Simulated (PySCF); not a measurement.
PySCF input for C2H10ClNSi2, SMILES CN[Si@@H](Cl)C[SiH3], PBE/def2-TZVP. Coordinates come from a PBE-D3(BJ)/def2-SVP optimisation. The structure was generated by enumeration; whether it is a known compound was not checked. The values are those of a single conformer.

```python
import numpy as np
from pyscf import gto, scf, dft, lo
from pyscf.data import radii

mol = gto.M(
    atom='''
    C     2.18135573   -1.47847633   -0.91271171
    N     1.14616225   -0.46033684   -0.81584828
    Si   -0.01428004   -0.36989603    0.46626478
    Cl    0.81632925    0.17255267    2.33052827
    C    -1.30963443    0.90239990   -0.00424532
    Si   -1.85714352    0.76331032   -1.81517691
    H     2.47157206   -1.65358288   -1.97047288
    H     3.10654441   -1.23859146   -0.33860362
    H     1.79359726   -2.44083160   -0.51972229
    H     1.40601226    0.42763379   -1.25624437
    H    -0.57266125   -1.74591285    0.66613775
    H    -0.91564362    1.92313481    0.18865111
    H    -2.18712435    0.77379269    0.66446365
    H    -3.07384599    1.61617780   -2.06576133
    H    -2.19811821   -0.66069128   -2.15873968
    H    -0.76146359    1.23649169   -2.73123896
    ''',
    basis='def2-TZVP',
    charge=0,
    spin=0,
    max_memory=1600,
    verbose=4,
)
mf = dft.RKS(mol, xc='pbe').density_fit(auxbasis='def2-universal-jkfit')
mf.grids.level = 3
mf.conv_tol = 1e-10
mf.max_cycle = 100
mf.kernel()
mf.analyze()

dm = mf.make_rdm1()
dma, dmb = (dm[0], dm[1]) if dm.ndim == 3 else (dm / 2, dm / 2)
S, Zs, sl = mol.intor('int1e_ovlp'), mol.atom_charges(), mol.aoslice_by_atom()[:, 2:]
def atom_sum(d, blocks=sl):
    return np.array([d[p0:p1].sum() for p0, p1 in blocks])
pop = {'Mulliken': (atom_sum(np.diag(dma @ S)), atom_sum(np.diag(dmb @ S)))}
for name, c in (('lowdin', lo.orth_ao(mol, 'lowdin', pre_orth_ao=None)), ('meta_lowdin', lo.orth_ao(mol, 'meta_lowdin'))):
    c = S @ c
    pop[name] = (atom_sum(np.diag(c.T @ dma @ c)), atom_sum(np.diag(c.T @ dmb @ c)))
orbo = mf.mo_coeff[:, mf.mo_occ > 0]
c = S @ lo.vec_lowdin(lo.iao.iao(mol, orbo), S)
ref = lo.iao.reference_mol(mol).aoslice_by_atom()[:, 2:]
pop['IAO'] = (atom_sum(np.diag(c.T @ dma @ c), ref), atom_sum(np.diag(c.T @ dmb @ c), ref))
for name, (a, b) in pop.items():
    print(name, 'charges', (Zs - a - b).round(4), 'spin', (a - b).round(4))
PS, RS = (dma + dmb) @ S, (dma - dmb) @ S
mayer = np.array([[(PS[a:b, c:d] * PS[c:d, a:b].T + RS[a:b, c:d] * RS[c:d, a:b].T).sum() for c, d in sl] for a, b in sl])
c = S @ lo.orth_ao(mol, 'lowdin', pre_orth_ao=None)
wa, wb = c.T @ dma @ c, c.T @ dmb @ c
wiberg = np.array([[2 * (wa[a:b, e:f]**2 + wb[a:b, e:f]**2).sum() for e, f in sl] for a, b in sl])
for i in range(mol.natm):
    for j in range(i):
        if max(mayer[i, j], wiberg[i, j]) > 0.1:
            print(f'bond order {mol.atom_symbol(j)}{j + 1}-{mol.atom_symbol(i)}{i + 1}: Mayer {mayer[i, j]:.3f}, Wiberg (Lowdin) {wiberg[i, j]:.3f}')
# multipoles about the centre of nuclear charge
Zn = np.array([gto.charge(mol.atom_pure_symbol(i)) for i in range(mol.natm)])
O = Zn @ mol.atom_coords() / Zn.sum()
R = mol.atom_coords() - O
with mol.with_common_orig(O):
    r, rr = mol.intor('int1e_r'), mol.intor('int1e_rr').reshape(3, 3, mol.nao, mol.nao)
dip = (Zs @ R - np.einsum('xij,ij->x', r, dma + dmb)) * 2.541746473
q2 = np.einsum('a,ax,ay->xy', Zs, R, R) - np.einsum('xyij,ij->xy', rr, dma + dmb)
quad = (1.5 * q2 - 0.5 * np.trace(q2) * np.eye(3)) * 1.3450342
print('dipole / D', dip.round(4), 'traceless quadrupole (Buckingham) / D A', quad.round(4))
# charges fitted to the electrostatic potential on shells of 1.4 to 2.0 van der Waals radii
rv = radii.VDW[Zn]
leb = dft.LebedevGrid.MakeAngularGrid(50)[:, :3]
pts = np.vstack([p for s in (1.4, 1.6, 1.8, 2.0) for i in range(mol.natm) for p in [mol.atom_coord(i) + s * rv[i] * leb]
                 for p in [p[(np.linalg.norm(p[:, None] - mol.atom_coords(), axis=2) >= s * rv - 1e-6).all(1)]]])
A = 1 / np.linalg.norm(pts[:, None] - mol.atom_coords(), axis=2)
V = A @ Zs - np.hstack([np.einsum('gij,ij->g', mol.intor('int1e_grids', grids=p), dma + dmb) for p in np.array_split(pts, 40)])
n = mol.natm
esp = np.linalg.solve(np.block([[A.T @ A, np.ones((n, 1))], [np.ones((1, n)), np.zeros((1, 1))]]), np.r_[A.T @ V, mol.charge])[:n]
print('ESP charges', esp.round(4))
```

Log of the run:

```
PySCF version 2.14.0

[INPUT] verbose = 4
[INPUT] num. atoms = 16
[INPUT] num. electrons = 74
[INPUT] charge = 0
[INPUT] spin (= nelec alpha-beta = 2S) = 0
[INPUT] symmetry False subgroup None
[INPUT] Mole.unit = angstrom
[INPUT] Symbol           X                Y                Z      unit          X                Y                Z       unit  Magmom
[INPUT]  1 C      2.181355730000  -1.478476330000  -0.912711710000 AA    4.122164909951  -2.793915345352  -1.724775162583 Bohr   0.0
[INPUT]  2 N      1.146162250000  -0.460336840000  -0.815848280000 AA    2.165932746815  -0.869910552648  -1.541729808397 Bohr   0.0
[INPUT]  3 Si    -0.014280040000  -0.369896030000   0.466264780000 AA   -0.026985364648  -0.699002191264   0.881112735731 Bohr   0.0
[INPUT]  4 Cl     0.816329250000   0.172552670000   2.330528270000 AA    1.542638709972   0.326077288362   4.404060155856 Bohr   0.0
[INPUT]  5 C     -1.309634430000   0.902399900000  -0.004245320000 AA   -2.474850396001   1.705288665835  -0.008022492111 Bohr   0.0
[INPUT]  6 Si    -1.857143520000   0.763310320000  -1.815176910000 AA   -3.509492626811   1.442447452854  -3.430187227534 Bohr   0.0
[INPUT]  7 H      2.471572060000  -1.653582880000  -1.970472880000 AA    4.670594290527  -3.124818767470  -3.723654079083 Bohr   0.0
[INPUT]  8 H      3.106544410000  -1.238591460000  -0.338603620000 AA    5.870518128699  -2.340598639625  -0.639868106586 Bohr   0.0
[INPUT]  9 H      1.793597260000  -2.440831600000  -0.519722290000 AA    3.389407599170  -4.612503240184  -0.982132788932 Bohr   0.0
[INPUT] 10 H      1.406012260000   0.427633790000  -1.256244370000 AA    2.656978099181   0.808110744710  -2.373957804827 Bohr   0.0
[INPUT] 11 H     -0.572661250000  -1.745912850000   0.666137750000 AA   -1.082172924651  -3.299297123859   1.258817908734 Bohr   0.0
[INPUT] 12 H     -0.915643620000   1.923134810000   0.188651110000 AA   -1.730315669505   3.634198091517   0.356498930995 Bohr   0.0
[INPUT] 13 H     -2.187124350000   0.773792690000   0.664463650000 AA   -4.133066021867   1.462256261290   1.255654318229 Bohr   0.0
[INPUT] 14 H     -3.073845990000   1.616177800000  -2.065761330000 AA   -5.808727070193   3.054133410602  -3.903723152417 Bohr   0.0
[INPUT] 15 H     -2.198118210000  -0.660691280000  -2.158739680000 AA   -4.153841406319  -1.248525572088  -4.079426769431 Bohr   0.0
[INPUT] 16 H     -0.761463590000   1.236491690000  -2.731238960000 AA   -1.438957638928   2.336630649401  -5.161293615142 Bohr   0.0

nuclear repulsion = 440.67429465048
number of shells = 112
number of NR pGTOs = 407
number of NR cGTOs = 264
basis = def2-TZVP
ecp = {}


******** <class 'pyscf.df.df_jk.DFRKS'> ********
method = DFRKS
initial guess = minao
damping factor = 0
level_shift factor = 0
DIIS = <class 'pyscf.scf.diis.CDIIS'>
diis_start_cycle = 1
diis_space = 8
diis_damp = 0
SCF conv_tol = 1e-10
SCF conv_tol_grad = None
SCF max_cycles = 100
direct_scf = False
XC library pyscf.dft.libxc version 7.1.2
    S. Lehtola, C. Steigemann, M. J. T. Oliveira, and M. A. L. Marques,  SoftwareX 7, 1–5 (2018)
XC functionals = pbe
    J. P. Perdew, K. Burke, and M. Ernzerhof,  Phys. Rev. Lett. 77, 3865 (1996)
    J. P. Perdew, K. Burke, and M. Ernzerhof,  Phys. Rev. Lett. 78, 1396 (1997)
    J. P. Perdew, K. Burke, and M. Ernzerhof,  Phys. Rev. Lett. 77, 3865 (1996)
    J. P. Perdew, K. Burke, and M. Ernzerhof,  Phys. Rev. Lett. 78, 1396 (1997)
radial grids:
    Treutler-Ahlrichs [JCP 102, 346 (1995); DOI:10.1063/1.469408] (M4) radial grids

becke partition: Becke, JCP 88, 2547 (1988); DOI:10.1063/1.454033
pruning grids: <function nwchem_prune>
grids dens level: 3
symmetrized grids: False
atomic radii adjust function: <function treutler_atomic_radii_adjust>
small_rho_cutoff = 0
Set gradient conv threshold to 1e-05
Initial guess from minao.
tot grids = 197464
init E= -1175.66162718449
  HOMO = -0.289073499453252  LUMO = -0.0459829470513492  gap/eV = 6.61483
cycle= 1 E= -1175.55493360879  delta_E= 0.107  |g|= 0.661  |ddm|=  2.9
  HOMO = -0.123151580174721  LUMO = 0.00939975546246686  gap/eV = 3.60691
cycle= 2 E= -1175.35952147799  delta_E= 0.195  |g|=  1.1  |ddm|= 1.52
  HOMO = -0.230773787520215  LUMO = -0.0140787404726725  gap/eV = 5.89657
cycle= 3 E= -1175.65047467051  delta_E= -0.291  |g|= 0.185  |ddm|= 1.05
  HOMO = -0.211176781460292  LUMO = -0.0123985586682659  gap/eV = 5.40903
cycle= 4 E= -1175.65760374296  delta_E= -0.00713  |g|= 0.0739  |ddm|= 0.21
  HOMO = -0.216261115263379  LUMO = -0.0129032895644972  gap/eV = 5.53365
cycle= 5 E= -1175.65872141521  delta_E= -0.00112  |g|= 0.0177  |ddm|= 0.0622
  HOMO = -0.215170095355827  LUMO = -0.013193333177136  gap/eV = 5.49607
cycle= 6 E= -1175.65879701916  delta_E= -7.56e-05  |g|= 0.00647  |ddm|= 0.0186
  HOMO = -0.215472037439579  LUMO = -0.012943848034561  gap/eV = 5.51107
cycle= 7 E= -1175.65880627974  delta_E= -9.26e-06  |g|= 0.00181  |ddm|= 0.00668
  HOMO = -0.215484490371399  LUMO = -0.0129868291044687  gap/eV = 5.51024
[...]
pop of  3 Cl 3py          1.90949
pop of  3 Cl 3pz          1.65271
pop of  3 Cl 4px          0.00135
pop of  3 Cl 4py          0.00170
pop of  3 Cl 4pz          0.00149
pop of  3 Cl 5px          0.00022
pop of  3 Cl 5py          0.00016
pop of  3 Cl 5pz          0.00071
pop of  3 Cl 6px          0.00011
pop of  3 Cl 6py          0.00015
pop of  3 Cl 6pz          0.00010
pop of  3 Cl 3dxy         0.00087
pop of  3 Cl 3dyz         0.00342
pop of  3 Cl 3dz^2        0.00607
pop of  3 Cl 3dxz         0.00552
pop of  3 Cl 3dx2-y2      0.00080
pop of  3 Cl 4dxy         0.00006
pop of  3 Cl 4dyz         0.00035
pop of  3 Cl 4dz^2        0.00038
pop of  3 Cl 4dxz         0.00048
pop of  3 Cl 4dx2-y2      0.00011
pop of  3 Cl 4f-3         0.00002
pop of  3 Cl 4f-2         0.00017
pop of  3 Cl 4f-1         0.00028
pop of  3 Cl 4f+0         0.00031
pop of  3 Cl 4f+1         0.00051
pop of  3 Cl 4f+2         0.00013
pop of  3 Cl 4f+3         0.00001
pop of  4 C 1s            1.99985
pop of  4 C 2s            1.11504
pop of  4 C 3s            0.00107
pop of  4 C 4s            0.00335
pop of  4 C 5s            0.00030
pop of  4 C 2px           1.17961
pop of  4 C 2py           1.17483
pop of  4 C 2pz           1.19559
pop of  4 C 3px           0.00120
pop of  4 C 3py           0.00182
pop of  4 C 3pz           0.00152
pop of  4 C 4px           0.00060
pop of  4 C 4py           0.00058
pop of  4 C 4pz           0.00079
pop of  4 C 3dxy          0.00109
pop of  4 C 3dyz          0.00042
pop of  4 C 3dz^2         0.00091
pop of  4 C 3dxz          0.00044
pop of  4 C 3dx2-y2       0.00036
pop of  4 C 4dxy          0.00020
pop of  4 C 4dyz          0.00030
pop of  4 C 4dz^2         0.00022
pop of  4 C 4dxz          0.00045
pop of  4 C 4dx2-y2       0.00048
pop of  4 C 4f-3          0.00026
pop of  4 C 4f-2          0.00006
pop of  4 C 4f-1          0.00010
pop of  4 C 4f+0          0.00058
pop of  4 C 4f+1          0.00048
pop of  4 C 4f+2          0.00010
pop of  4 C 4f+3          0.00059
pop of  5 Si 1s           1.99998
pop of  5 Si 2s           1.99956
pop of  5 Si 3s           1.09519
pop of  5 Si 4s           0.00320
pop of  5 Si 5s           0.00025
pop of  5 Si 2px          1.99978
pop of  5 Si 2py          1.99978
pop of  5 Si 2pz          1.99979
pop of  5 Si 3px          0.84291
pop of  5 Si 3py          0.85624
pop of  5 Si 3pz          0.71992
pop of  5 Si 4px          0.00709
pop of  5 Si 4py          0.00737
pop of  5 Si 4pz          0.00695
pop of  5 Si 5px          0.00060
pop of  5 Si 5py          0.00049
pop of  5 Si 5pz          0.00089
pop of  5 Si 6px          0.00008
pop of  5 Si 6py          0.00007
pop of  5 Si 6pz          0.00012
pop of  5 Si 3dxy         0.00594
pop of  5 Si 3dyz         0.00266
pop of  5 Si 3dz^2        0.00581
pop of  5 Si 3dxz         0.00532
pop of  5 Si 3dx2-y2      0.00493
pop of  5 Si 4dxy         0.00174
pop of  5 Si 4dyz         0.00116
pop of  5 Si 4dz^2        0.00137
pop of  5 Si 4dxz         0.00179
pop of  5 Si 4dx2-y2      0.00109
pop of  5 Si 4f-3         0.00068
pop of  5 Si 4f-2         0.00018
pop of  5 Si 4f-1         0.00017
pop of  5 Si 4f+0         0.00045
pop of  5 Si 4f+1         0.00045
pop of  5 Si 4f+2         0.00011
pop of  5 Si 4f+3         0.00014
pop of  6 H 1s            0.87540
pop of  6 H 2s            0.00387
pop of  6 H 3s            0.00244
pop of  6 H 2px           0.00010
pop of  6 H 2py           0.00014
pop of  6 H 2pz           0.00058
pop of  7 H 1s            0.88733
pop of  7 H 2s            0.00387
pop of  7 H 3s            0.00255
pop of  7 H 2px           0.00045
pop of  7 H 2py           0.00024
pop of  7 H 2pz           0.00026
pop of  8 H 1s            0.87189
pop of  8 H 2s            0.00379
pop of  8 H 3s            0.00241
pop of  8 H 2px           0.00008
pop of  8 H 2py           0.00056
pop of  8 H 2pz           0.00015
pop of  9 H 1s            0.75955
pop of  9 H 2s            0.00446
pop of  9 H 3s            0.00385
pop of  9 H 2px           0.00065
pop of  9 H 2py           0.00062
pop of  9 H 2pz           0.00118
pop of  10 H 1s           1.09160
pop of  10 H 2s           0.00339
pop of  10 H 3s           0.00110
pop of  10 H 2px          0.00054
pop of  10 H 2py          0.00319
pop of  10 H 2pz          0.00032
pop of  11 H 1s           0.84660
pop of  11 H 2s           0.00393
pop of  11 H 3s           0.00240
pop of  11 H 2px          0.00014
pop of  11 H 2py          0.00044
pop of  11 H 2pz          0.00014
pop of  12 H 1s           0.84326
pop of  12 H 2s           0.00366
pop of  12 H 3s           0.00237
pop of  12 H 2px          0.00036
pop of  12 H 2py          0.00008
pop of  12 H 2pz          0.00028
pop of  13 H 1s           1.07567
pop of  13 H 2s           0.00304
pop of  13 H 3s           0.00071
pop of  13 H 2px          0.00200
pop of  13 H 2py          0.00102
pop of  13 H 2pz          0.00014
pop of  14 H 1s           1.07144
pop of  14 H 2s           0.00286
pop of  14 H 3s           0.00055
pop of  14 H 2px          0.00016
pop of  14 H 2py          0.00282
pop of  14 H 2pz          0.00018
pop of  15 H 1s           1.07856
pop of  15 H 2s           0.00262
pop of  15 H 3s           0.00054
pop of  15 H 2px          0.00166
pop of  15 H 2py          0.00030
pop of  15 H 2pz          0.00116
 [note: PySCF takes these on meta-Lowdin orbitals]
 ** Mulliken atomic charges  **
charge of    0C =     -0.23854
charge of    1N =     -0.53948
charge of    2Si =      0.84629
charge of    3Cl =     -0.33517
charge of    4C =     -0.68318
charge of    5Si =      0.42573
charge of    6H =      0.11747
charge of    7H =      0.10529
charge of    8H =      0.12112
charge of    9H =      0.22970
charge of   10H =     -0.10015
charge of   11H =      0.14635
charge of   12H =      0.15001
charge of   13H =     -0.08257
charge of   14H =     -0.07801
charge of   15H =     -0.08484
Dipole moment(X, Y, Z, Debye):  0.35049,  0.22081, -1.40565
Mulliken charges [-0.2814 -0.3458  0.3845 -0.2593 -0.3933  0.1278  0.1265  0.124   0.1271
  0.2082 -0.0232  0.1432  0.1437 -0.027  -0.0181 -0.037 ] spin [0. 0. 0. 0. 0. 0. 0. 0. 0. 0. 0. 0. 0. 0. 0. 0.]
lowdin charges [-0.3651 -0.0976 -0.1272  0.1645 -0.5158  0.2093  0.1154  0.1103  0.1229
  0.1774 -0.0214  0.1588  0.1612 -0.0327 -0.0266 -0.0333] spin [0. 0. 0. 0. 0. 0. 0. 0. 0. 0. 0. 0. 0. 0. 0. 0.]
meta_lowdin charges [-0.2385 -0.5395  0.8463 -0.3352 -0.6832  0.4257  0.1175  0.1053  0.1211
  0.2297 -0.1002  0.1464  0.15   -0.0826 -0.078  -0.0848] spin [0. 0. 0. 0. 0. 0. 0. 0. 0. 0. 0. 0. 0. 0. 0. 0.]
IAO charges [-0.3093 -0.6436  0.999  -0.3527 -0.8393  0.5608  0.1456  0.131   0.1495
  0.2609 -0.1277  0.1743  0.1779 -0.1091 -0.1051 -0.1123] spin [0. 0. 0. 0. 0. 0. 0. 0. 0. 0. 0. 0. 0. 0. 0. 0.]
bond order C1-N2: Mayer 0.996, Wiberg (Lowdin) 1.420
bond order C1-Si3: Mayer 0.036, Wiberg (Lowdin) 0.190
bond order N2-Si3: Mayer 1.204, Wiberg (Lowdin) 1.427
bond order Si3-Cl4: Mayer 1.130, Wiberg (Lowdin) 1.723
bond order Si3-C5: Mayer 1.001, Wiberg (Lowdin) 1.172
bond order Si3-Si6: Mayer 0.064, Wiberg (Lowdin) 0.197
bond order C5-Si6: Mayer 0.984, Wiberg (Lowdin) 1.207
bond order C1-H7: Mayer 0.960, Wiberg (Lowdin) 0.925
bond order C1-H8: Mayer 0.958, Wiberg (Lowdin) 0.928
bond order C1-H9: Mayer 0.965, Wiberg (Lowdin) 0.914
bond order N2-H10: Mayer 0.901, Wiberg (Lowdin) 0.879
bond order Si3-H11: Mayer 0.922, Wiberg (Lowdin) 0.890
bond order C5-H12: Mayer 0.908, Wiberg (Lowdin) 0.832
bond order C5-H13: Mayer 0.913, Wiberg (Lowdin) 0.831
bond order Si6-H14: Mayer 0.939, Wiberg (Lowdin) 0.948
bond order Si6-H15: Mayer 0.948, Wiberg (Lowdin) 0.950
bond order Si6-H16: Mayer 0.942, Wiberg (Lowdin) 0.951
dipole / D [ 0.3505  0.2208 -1.4057] traceless quadrupole (Buckingham) / D A [[ 4.1626 -1.2413 -7.4138]
 [-1.2413  3.2871 -0.1978]
 [-7.4138 -0.1978 -7.4497]]
ESP charges [-0.468  -0.3141  0.2467 -0.1944 -0.4608  0.2721  0.148   0.154   0.1832
  0.3176 -0.0073  0.1685  0.1793 -0.076  -0.0592 -0.0898]
```

Self-consistency was reached.
